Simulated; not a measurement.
Reactions of `FC[SiH2]Br`.

Program: an electronic-structure code. Geometries: PBE0-D4/def2-TZVP. ΔE: electronic, gas phase. CCSD(T)/CBS is the MP2 limit (def2-TZVPP, def2-QZVPP) plus CCSD(T) − MP2 in def2-TZVPP, frozen cores. This one scheme is used for every species. DFT in def2-TZVPP. Elements past krypton have def2 core potentials. For Br, Ge, In outer-core shells are correlated without core-valence functions, which leaves a few kJ/mol of doubt a bond. Scalar relativity is left out up to krypton. One conformer a species, not always the lowest. Close contacts that the SMILES don't draw, and that count in the energies: Al···F 2.14 Å in `FC[BH][AlH2]`.

```tsv
reaction	ωB97M-V (kJ/mol)	PBE-D4 (kJ/mol)	r2SCAN-D4 (kJ/mol)	CCSD(T)/CBS(def2) (kJ/mol)
`FC[SiH2]Br` + H₂ → `[SiH3]Br` + fluoromethane	-34	-30	-32	-36
`FC[SiH2]Br` + `B[NH][GeH3]` → `B[N]([GeH3])CF` + `[SiH3]Br`	21	22	22	20
`FC[SiH2]Br` + silanol → `[SiH3]O[SiH2]Br` + fluoromethane	-133	-120	-133	-137
`FC[SiH2]Br` + `CC(N)F` → `N[SiH2]CF` + `CC(F)Br`	69	67	68	68
`FC[SiH2]Br` + silanol → `FC[SiH2]O[SiH3]` + HBr	-15	-6	-13	-14
`FC[SiH2]Br` + `C=[N][AlH][SH]` → `C=[N][AlH][SiH2]Br` + `FCS`	134	109	126	131
`FC[SiH2]Br` + `C=O` → `O=C[SiH2]Br` + fluoromethane	3	-3	-1	1
`FC[SiH2]Br` + `[BH2][AlH2]` → `FC[BH][AlH2]` + `[SiH3]Br`	-46	-45	-49	-40
`FC[SiH2]Br` + `C[CH2][In]([NH2])[CH](C)C` → `N[SiH](Br)CF` + `C[CH2][InH][CH](C)C`	-47	-40	-44	-34
`FC[SiH2]Br` + H₂S → `FC[SiH2]S` + HBr	36	31	34	38
```

Largest T1 diagnostic: 0.015, for `C=O`.

Wall-clock times of runs on species here (2 to 21 atoms): PBE-D4/def2-TZVPP single point (25 runs), 0.1 to 5.5 s each on 2 to 4 threads, plus one NVIDIA H100 GPU for 2 of the runs; PBE0-D4/def2-TZVP vibrational analysis (20 runs), 0.15 s to 3.6 min each on 2 to 4 threads, plus one NVIDIA H100 GPU for one of the runs. They ran on various AMD EPYC, Arm Neoverse and Intel Xeon processors (where recorded). Some hosts and some GPUs were shared, and the program was a development build.
